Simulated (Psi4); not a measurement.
The Psi4 input:
```
memory 2 GB

molecule {
0 2
S    -0.00000000   -0.00000000   -0.07826331
H     0.00000000    0.00000000    1.25221295
}

set {
  basis def2-sv(p)
  reference uhf
}

energy('scf')
print_variables()
```

**Question.** Predict the dipole moment from HF/def2-SV(P) (Psi4).

**Answer.** 1.07 D

**Question.** What is the computed total energy (HF/def2-SV(P))?

**Answer.** -397.9534 Eh

These values belong to the state on which the SCF converged, which isn't shown to be the lowest.
